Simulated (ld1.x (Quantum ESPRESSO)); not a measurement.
## Pseudopotential generation for titanium (Ti): PAW, PBE, scalar-relativistic.

ld1.x (Quantum ESPRESSO) 7.5 was run on this input:

```
&input
   title='Ti', zed=22., rel=1, dft='PBE', iswitch=3,
   config='[Ar] 3d2 4s2 4p0',
   nld=3, rlderiv=2.65, eminld=-7.0, emaxld=5.0, deld=0.02
 /
 &inputp
   pseudotype=3, lpaw=.true., tm=.true., lloc=-1, rcloc=1.30,
   nlcc=.false.,
   which_augfun='BG', rmatch_augfun=1.50,
   file_pseudopw='Ti.UPF', file_wfcaegen='ae.wfc', file_wfcncgen='nc.wfc', file_beta='beta', file_chi='chi', file_wfcusgen='us.wfc'
 /
6
3S  1  0   2.00   0.00  1.35  1.50  0.0
4S  2  0   2.00   0.00  1.35  1.50  0.0
3P  2  1   6.00   0.00  1.50  1.70  0.0
4P  3  1   0.00   0.00  1.50  1.70  0.0
3D  3  2   2.00   0.00  2.20  2.45  0.0
3D  3  2   0.00   0.05  2.20  2.45  0.0
 &test
   configts(1)='3s2 3p6 3d2 4s2 4p0'
 /
```

Command:

```bash
ld1.x < Ti.in > Ti.out
```

Resulting log (shortened: banner, matrices, multipoles, cross overlaps and the repeated all-electron block are left out):

```
Program LD1 v.7.5
     --------------------------- All-electron run ----------------------------

     Ti
     scalar relativistic calculation

     atomic number is 22.00
     dft =PBE   lsd =0 sic =0 latt =0  beta=0.20 tr2=1.0E-14
     Exchange-correlation= PBE
                           (   1   4   3   4   0   0   0)
     mesh =1177 r(mesh) = 100.37945 a.u. xmin = -7.00 dx = 0.01250
     1 Ry =  13.60569312 eV, c = 137.03599908

     n l     nl                  e(Ry)          e(Ha)          e(eV)
     1 0     1S 1( 2.00)      -357.8563      -178.9282     -4868.8833
     2 0     2S 1( 2.00)       -39.4641       -19.7321      -536.9370
     2 1     2P 1( 6.00)       -32.6525       -16.3262      -444.2596
     3 0     3S 1( 2.00)        -4.6035        -2.3017       -62.6334
     3 1     3P 1( 6.00)        -2.8562        -1.4281       -38.8608
     3 2     3D 1( 2.00)        -0.3130        -0.1565        -4.2588
     4 0     4S 1( 2.00)        -0.3283        -0.1641        -4.4667
     4 1     4P 1( 0.00)        -0.1078        -0.0539        -1.4663

     final scf error:  4.3E-15 reached in  24 iterations

     Etot =   -1707.131133 Ry,    -853.565567 Ha,  -23226.702321 eV

     Ekin =    1721.499962 Ry,     860.749981 Ha,   23422.200193 eV
     Encl =   -4058.485530 Ry,   -2029.242765 Ha,  -55218.508665 eV
     Eh   =     713.696309 Ry,     356.848154 Ha,    9710.332963 eV
     Exc  =     -83.841874 Ry,     -41.920937 Ha,   -1140.726812 eV

     normalization and overlap integrals

     s(1S/1S) =  1.000000  <r> =   0.0696  <r2> =    0.0065  r(max) =   0.0455
     s(2S/2S) =  1.000000  <r> =   0.3249  <r2> =    0.1249  r(max) =   0.2682
     s(2P/2P) =  1.000000  <r> =   0.2899  <r2> =    0.1037  r(max) =   0.2196
     s(3S/3S) =  1.000000  <r> =   1.0069  <r2> =    1.1699  r(max) =   0.8685
     s(3P/3P) =  1.000000  <r> =   1.0860  <r2> =    1.3907  r(max) =   0.9016
     s(3D/3D) =  1.000000  <r> =   1.6171  <r2> =    3.5729  r(max) =   0.9841
     s(4S/4S) =  1.000000  <r> =   3.5139  <r2> =   14.2499  r(max) =   2.9196
     s(4P/4P) =  1.000000  <r> =   4.8655  <r2> =   27.9402  r(max) =   3.7960

     ------------------------ End of All-electron run ------------------------

     --------------------- Generating PAW atomic setup --------------------

      Generating local potential from pseudized AE potential:
      Matching radius rcloc =   1.3000

      Local pseudo, rcloc= 1.296 Estimated cut-off energy=    14.69 Ry

      Computing core charge for PAW:

       r > 0.52 : true rho core
       r < 0.52 : rho core = a sin(br)/r    a=  22.57  b=   5.13

      Integrated core pseudo-charge :   3.01
      Wfc-us  3S rcutus= 1.505  Estimated cut-off energy=    23.30 Ry
      Wfc-us  4S rcutus= 1.505  Estimated cut-off energy=    46.00 Ry
      Wfc-us  3P rcutus= 1.706  Estimated cut-off energy=    28.75 Ry
      Wfc-us  4P rcutus= 1.706  Estimated cut-off energy=    53.04 Ry
      Wfc-us  3D rcutus= 2.420  Estimated cut-off energy=    19.86 Ry
      Wfc-us  3D rcutus= 2.420  Estimated cut-off energy=    27.64 Ry

     Required augmentation: BG   radius:    1.500000
     Message from routine us2paw:
     WARNING: using Bloechl style augmentation functions is not a good idea, as analytical overlap are not implemented in pwscf: use BESSEL or GAUSS instead.
     Message from routine us2paw:
     WARNING: using Bloechl style augmentation functions is not a good idea, as analytical overlap are not implemented in pwscf: use BESSEL or GAUSS instead.
     Message from routine us2paw:
     WARNING: using Bloechl style augmentation functions is not a good idea, as analytical overlap are not implemented in pwscf: use BESSEL or GAUSS instead.
     Message from routine us2paw:
     WARNING: using Bloechl style augmentation functions is not a good idea, as analytical overlap are not implemented in pwscf: use BESSEL or GAUSS instead.
     [... 1 repeated lines left out ...]
     WARNING: using Bloechl style augmentation functions is not a good idea, as analytical overlap are not implemented in pwscf: use BESSEL or GAUSS instead.
     [... 1 repeated lines left out ...]
     WARNING: using Bloechl style augmentation functions is not a good idea, as analytical overlap are not implemented in pwscf: use BESSEL or GAUSS instead.
     [... 1 repeated lines left out ...]
     WARNING: using Bloechl style augmentation functions is not a good idea, as analytical overlap are not implemented in pwscf: use BESSEL or GAUSS instead.
     [... 1 repeated lines left out ...]
     WARNING: using Bloechl style augmentation functions is not a good idea, as analytical overlap are not implemented in pwscf: use BESSEL or GAUSS instead.
     [... 1 repeated lines left out ...]
     WARNING: using Bloechl style augmentation functions is not a good idea, as analytical overlap are not implemented in pwscf: use BESSEL or GAUSS instead.
     [... 1 repeated lines left out ...]
     WARNING: using Bloechl style augmentation functions is not a good idea, as analytical overlap are not implemented in pwscf: use BESSEL or GAUSS instead.
     [... 1 repeated lines left out ...]
     WARNING: using Bloechl style augmentation functions is not a good idea, as analytical overlap are not implemented in pwscf: use BESSEL or GAUSS instead.
     [... 1 repeated lines left out ...]
     WARNING: using Bloechl style augmentation functions is not a good idea, as analytical overlap are not implemented in pwscf: use BESSEL or GAUSS instead.
     [... 1 repeated lines left out ...]
     WARNING: using Bloechl style augmentation functions is not a good idea, as analytical overlap are not implemented in pwscf: use BESSEL or GAUSS instead.
     [... 1 repeated lines left out ...]
     WARNING: using Bloechl style augmentation functions is not a good idea, as analytical overlap are not implemented in pwscf: use BESSEL or GAUSS instead.
     [... 1 repeated lines left out ...]
     WARNING: using Bloechl style augmentation functions is not a good idea, as analytical overlap are not implemented in pwscf: use BESSEL or GAUSS instead.
     [... 1 repeated lines left out ...]
     WARNING: using Bloechl style augmentation functions is not a good idea, as analytical overlap are not implemented in pwscf: use BESSEL or GAUSS instead.
     [... 1 repeated lines left out ...]
     WARNING: using Bloechl style augmentation functions is not a good idea, as analytical overlap are not implemented in pwscf: use BESSEL or GAUSS instead.
     [... 1 repeated lines left out ...]
     WARNING: using Bloechl style augmentation functions is not a good idea, as analytical overlap are not implemented in pwscf: use BESSEL or GAUSS instead.
     [... 1 repeated lines left out ...]
     WARNING: using Bloechl style augmentation functions is not a good idea, as analytical overlap are not implemented in pwscf: use BESSEL or GAUSS instead.
     [... 1 repeated lines left out ...]
     WARNING: using Bloechl style augmentation functions is not a good idea, as analytical overlap are not implemented in pwscf: use BESSEL or GAUSS instead.
     [... 1 repeated lines left out ...]
     WARNING: using Bloechl style augmentation functions is not a good idea, as analytical overlap are not implemented in pwscf: use BESSEL or GAUSS instead.
     [... 1 repeated lines left out ...]
     WARNING: using Bloechl style augmentation functions is not a good idea, as analytical overlap are not implemented in pwscf: use BESSEL or GAUSS instead.
     [... 1 repeated lines left out ...]
     WARNING: using Bloechl style augmentation functions is not a good idea, as analytical overlap are not implemented in pwscf: use BESSEL or GAUSS instead.
     [... 1 repeated lines left out ...]
     WARNING: using Bloechl style augmentation functions is not a good idea, as analytical overlap are not implemented in pwscf: use BESSEL or GAUSS instead.
     [... 1 repeated lines left out ...]
     WARNING: using Bloechl style augmentation functions is not a good idea, as analytical overlap are not implemented in pwscf: use BESSEL or GAUSS instead.
     Gaussians generated with zeta:    13.444444

     Estimated PAW energy = -183.208228 Ryd

     ------------------- End of pseudopotential generation -------------------

     Computing logarithmic derivative in   2.65841
     Computing logarithmic derivative in   2.65841
     Computing the partial wave expansion
     R is outside the sphere for l=    0 j= 0.00
     R is outside the sphere for l=    0 j= 0.00
     R is outside the sphere for l=    1 j= 0.00
     R is outside the sphere for l=    1 j= 0.00
     R is outside the sphere for l=    2 j= 0.00
     R is outside the sphere for l=    2 j= 0.00

     ---------------------- Testing the pseudopotential ----------------------

     Ti
     scalar relativistic calculation

     atomic number is 22.00   valence charge is 12.00
     dft = SLA  PW   PBX  PBC   lsd =0 sic =0 latt =0  beta=0.20 tr2=1.0E-14
     mesh =1177 r(mesh) = 100.37945 xmin = -7.00 dx = 0.01250

     n l     nl             e AE (Ry)        e PS (Ry)    De AE-PS (Ry)
     1 0     3S   1( 2.00)       -4.60347       -4.60343       -0.00003
     2 1     3P   1( 6.00)       -2.85621       -2.85618       -0.00003
     3 2     3D   1( 2.00)       -0.31302       -0.31300       -0.00002
     2 0     4S   1( 2.00)       -0.32830       -0.32829       -0.00001
     3 1     4P   1( 0.00)       -0.10777       -0.10777       -0.00000

     eps = 8.2E-16  iter =  9

     Etot =   -1707.131133 Ry,    -853.565567 Ha,  -23226.702321 eV
     Etotps =  -183.208216 Ry,     -91.604108 Ha,   -2492.674769 eV

     Ekin =     136.948567 Ry,      68.474284 Ha,    1863.280178 eV
     Encl =    -329.314640 Ry,    -164.657320 Ha,   -4480.553935 eV
     Ehrt =      92.999869 Ry,      46.499935 Ha,    1265.327683 eV
     Ecxc =     -83.842013 Ry,     -41.921006 Ha,   -1140.728696 eV

     ---------------------- End of pseudopotential test ----------------------
```

The ghost test of this file was not conclusive. Its overlap operator is not positive definite in a basis up to 400 Ry (lowest eigenvalue p -0.73), so the file is unfit for use: the generalised eigenproblem breaks down once the basis is large enough, and its test numbers describe a broken file.

Generation and configuration tests took about 3.9 s on one core of a shared server CPU.

Transferability test of the new file with ld1.x, input:

```
&input
   title='Ti', zed=22., rel=1, dft='PBE', iswitch=2,
   config='[Ar] 3d2 4s2 4p0'
 /
 &test
   file_pseudo='Ti.UPF', nconf=8,
   configts(1)='3s2 3p6 3d2 4s2 4p0',
   configts(2)='3s2 3p6 3d2 4s1 4p0',
   configts(3)='3s2 3p6 3d2 4s0 4p0',
   configts(4)='3s2 3p6 3d1 4s0 4p0',
   configts(5)='3s2 3p6 3d0 4s0 4p0',
   configts(6)='3s2 3p6 3d2 4s0 4p1',
   configts(7)='3s2 3p6 3d2.5 4s1.5 4p0',
   configts(8)='3s1 3p6 3d2 4s2 4p0'
 /
```

```bash
ld1.x < Ti.test.in > Ti.test.out
```

Pseudopotential blocks of its output, shortened (energy terms left out):

```
     ---------------------- Testing the pseudopotential ----------------------

     n l     nl             e AE (Ry)        e PS (Ry)    De AE-PS (Ry)
     1 0     3S   1( 2.00)       -4.60347       -4.60343       -0.00003
     2 1     3P   1( 6.00)       -2.85621       -2.85618       -0.00003
     3 2     3D   1( 2.00)       -0.31302       -0.31300       -0.00002
     2 0     4S   1( 2.00)       -0.32830       -0.32829       -0.00001
     3 1     4P   1( 0.00)       -0.10777       -0.10777       -0.00000

     eps = 8.4E-16  iter =  9

     Etot =   -1707.131133 Ry,    -853.565567 Ha,  -23226.702321 eV
     Etotps =  -183.208216 Ry,     -91.604108 Ha,   -2492.674769 eV

     ---------------------- End of pseudopotential test ----------------------

          ---------------------- Testing the pseudopotential ----------------------

     n l     nl             e AE (Ry)        e PS (Ry)    De AE-PS (Ry)
     1 0     3S   1( 2.00)       -5.13888       -5.13755       -0.00133
     2 1     3P   1( 6.00)       -3.39209       -3.39154       -0.00055
     3 2     3D   1( 2.00)       -0.83550       -0.83637        0.00086
     2 0     4S   1( 1.00)       -0.76075       -0.76056       -0.00019
     3 1     4P   1( 0.00)       -0.48549       -0.48529       -0.00019

     eps = 1.4E-15  iter = 11

     Etot =   -1706.591160 Ry,    -853.295580 Ha,  -23219.355615 eV
     Etotps =  -182.668289 Ry,     -91.334144 Ha,   -2485.328683 eV
     dEtot_ae =       0.539973 Ry
     dEtot_ps =       0.539927 Ry,   Delta E=       0.000046 Ry

     ---------------------- End of pseudopotential test ----------------------

          ---------------------- Testing the pseudopotential ----------------------

     n l     nl             e AE (Ry)        e PS (Ry)    De AE-PS (Ry)
     1 0     3S   1( 2.00)       -5.77330       -5.77111       -0.00219
     2 1     3P   1( 6.00)       -4.02515       -4.02450       -0.00066
     3 2     3D   1( 2.00)       -1.44648       -1.44869        0.00221
     2 0     4S   1( 0.00)       -1.24186       -1.24165       -0.00021
     3 1     4P   1( 0.00)       -0.91224       -0.91178       -0.00045

     eps = 1.5E-15  iter = 12

     Etot =   -1705.593615 Ry,    -852.796807 Ha,  -23205.783316 eV
     Etotps =  -181.670924 Ry,     -90.835462 Ha,   -2471.758846 eV
     dEtot_ae =       1.537519 Ry
     dEtot_ps =       1.537292 Ry,   Delta E=       0.000227 Ry

     ---------------------- End of pseudopotential test ----------------------

          ---------------------- Testing the pseudopotential ----------------------

     n l     nl             e AE (Ry)        e PS (Ry)    De AE-PS (Ry)
     1 0     3S   1( 2.00)       -6.98557       -6.99403        0.00845  !
     2 1     3P   1( 6.00)       -5.21266       -5.21678        0.00412
     3 2     3D   1( 1.00)       -2.54976       -2.54311       -0.00666  !
     2 0     4S   1( 0.00)       -1.94362       -1.94514        0.00152
     3 1     4P   1( 0.00)       -1.53584       -1.54116        0.00532  !

     eps = 2.9E-15  iter = 22

     Etot =   -1703.612957 Ry,    -851.806479 Ha,  -23178.835094 eV
     Etotps =  -179.692289 Ry,     -89.846144 Ha,   -2444.838137 eV
     dEtot_ae =       3.518176 Ry
     dEtot_ps =       3.515928 Ry,   Delta E=       0.002249 Ry

     ---------------------- End of pseudopotential test ----------------------
```

The test run then stopped with an error in new_paw_hamiltonian: “negative rho”.
